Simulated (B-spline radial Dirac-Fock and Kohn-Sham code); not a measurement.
**Radiative decay of the 1s hole in Es⁵⁺**

System: einsteinium as Es⁵⁺, [Rn] 5f8.

Model: one-electron (LDA, Dirac) transition rates at Dirac-Fock energies. Program: a B-spline atomic structure program.

| line | multipole | energy (eV) | width (meV) | share (%) |
| --- | --- | --- | --- | --- |
| K-L1 | M1 | 111599.2 | 246 | 0.202 |
| Kα2 (K-L2) | E1 | 112527.3 | 37000 | 30.4 |
| Kα1 (K-L3) | E1 | 118008.5 | 57000 | 46.8 |
| K-M1 | M1 | 131401.7 | 79.4 | 0.0652 |
| Kβ3 (K-M2) | E1 | 131823.7 | 6570 | 5.40 |
| Kβ1 (K-M3) | E1 | 133121.0 | 13200 | 10.8 |
| Kβ5'' (K-M4) | E2 | 133771.4 | 273 | 0.224 |
| Kβ5' (K-M5) | E2 | 134019.7 | 297 | 0.244 |
| K-N1 | M1 | 136501.9 | 23.9 | 0.0196 |
| Kβ2'' (K-N2) | E1 | 136697.1 | 1680 | 1.38 |
| Kβ2' (K-N3) | E1 | 137050.7 | 3540 | 2.91 |
| K-N4 | E2 | 137357.6 | 84.8 | 0.0697 |
| K-N5 | E2 | 137420.7 | 93.0 | 0.0764 |
| K-O2 | E1 | 138034.7 | 436 | 0.358 |
| K-O3 | E1 | 138124.4 | 921 | 0.756 |
| K-O4 | E2 | 138247.2 | 19.9 | 0.0163 |
| K-O5 | E2 | 138260.8 | 21.6 | 0.0178 |
| K-P2 | E1 | 138367.6 | 87.4 | 0.0718 |
| K-P3 | E1 | 138385.3 | 177 | 0.145 |

The listed lines hold 100.0 % of the radiative rate. The radiative width is 122 eV in the length form and 125 eV in the velocity form; the two differ because the transition energies are not eigenvalue differences of the potential that gave the orbitals. Kα2/Kα1 is 0.648 and Kβ/Kα is 0.293.

Values without a named source are computed, but for edge energies of neutral atoms, which are taken from tables.
